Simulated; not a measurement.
C$_{2}$H$_{7}$GaO, closed shell: at the end structure of a reaction step.

Input (in.yaml):

```yaml
crystal:
  periodic: [false, false, false]
  atoms:
    - {symbol: Ga, position_ang: [-1.944317, -0.826196, 0.425191]}
    - {symbol: O, position_ang: [0.280920, -0.493484, 1.231147]}
    - {symbol: C, position_ang: [1.486068, -0.067283, 0.610636]}
    - {symbol: H, position_ang: [0.469717, -1.109913, 1.943169]}
    - {symbol: C, position_ang: [-1.477153, 0.403578, -1.148665]}
    - {symbol: H, position_ang: [2.123825, 0.469041, 1.318829]}
    - {symbol: H, position_ang: [1.201185, 0.608760, -0.193049]}
    - {symbol: H, position_ang: [2.038272, -0.910293, 0.185477]}
    - {symbol: H, position_ang: [-0.695767, -0.029404, -1.785581]}
    - {symbol: H, position_ang: [-2.356817, 0.570167, -1.779568]}
    - {symbol: H, position_ang: [-1.125932, 1.385128, -0.807486]}
basis:
  gaussian: {orbitals: 6-31G}
hamiltonian: {xc: {name: B3LYP}, dispersion: d4}
```

Launched with

```bash
dft run in.yaml --threads 4 --pin off --events-out ev --progress --plain --max-ram 9574MiB
```

The run's output:

```
Functional definition: B3LYP
  name "B3LYP"
  cite "Stephens, Devlin, Chabalowski & Frisch, J. Phys. Chem. 98, 11623 (1994) doi:10.1021/j100096a001"
  cite "Becke, Phys. Rev. A 38, 3098 (1988) doi:10.1103/PhysRevA.38.3098"
  cite "Lee, Yang & Parr, Phys. Rev. B 37, 785 (1988) doi:10.1103/PhysRevB.37.785"
  cite "Vosko, Wilk & Nusair, Can. J. Phys. 58, 1200 (1980) doi:10.1139/p80-159"
  parameter a0 = 0.2
  parameter ax = 0.72
  parameter ac = 0.81
  exchange = (1 - a0 - ax)*slater_x + ax*b88_x + a0*exact_x
  correlation = (1 - ac)*vwn_rpa_c + ac*lyp_c
803 factors; integrals over basis functions are off by at most 3.0e-4 eV
mean field evaluation 1: about -56594.3455 eV, gradient 6.4e1 eV
mean field evaluation 2: about -56583.0230 eV, gradient 9.0e1 eV
mean field evaluation 4: about -56603.5000 eV, gradient 5.7e0 eV
mean field evaluation 8: about -56603.6726 eV, gradient 2.0e-1 eV
mean field evaluation 16: about -56603.6727 eV, gradient 2.1e-5 eV
mean field -56603.67267387 eV, -2080.1466034174 hartree, gradient 2.1e-5 eV, S^2 0.000000; 0 other end points of the search recorded, 0 dependent functions left out
reference -56603.67290637 eV, -2080.1466119616 hartree; 29, 29 occupied and 41, 41 virtual orbitals, 803 factors
Total energy: -56603.99680115 eV, -2080.1585148753 hartree
```

The lines “mean field evaluation” count trial sets of orbitals through the whole run, from several starts and some on an approximate energy, so they need not fall steadily or lie above the final value.

Hardware: 4 CPU threads of an Intel Xeon 6975P-C, shared host. Wall time about 0.6 s.
